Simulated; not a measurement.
The gradient vanishes at this geometry of [NH4]+ (point group D4h).

```xyz
5

N      0.0000     0.0000     0.0000
H      1.0313     0.0000     0.0000
H      0.0000     1.0313     0.0000
H     -1.0313     0.0000     0.0000
H      0.0000    -1.0313     0.0000
```
Charge +1, spin multiplicity 1.

A frequency calculation with Hartree-Fock/def2-TZVP, restricted follows. What does it show?

Saddle of order 4, 2844i, 905i, 489i, 489i cm⁻¹. Vibrational wavenumbers (cm⁻¹): 2844i, 905i, 489i, 489i, 1736, 3149 (the lowest ones). The lowest imaginary mode moves mainly H2, H3, H4, H5. Stepping along it and relaxing lowers the energy by 125.5 kcal/mol: the bonds are kept, in a shape that is tetrahedral (that point against this one: sorted bond angles differing by up to 71°), and the point group is then Td (minimum).
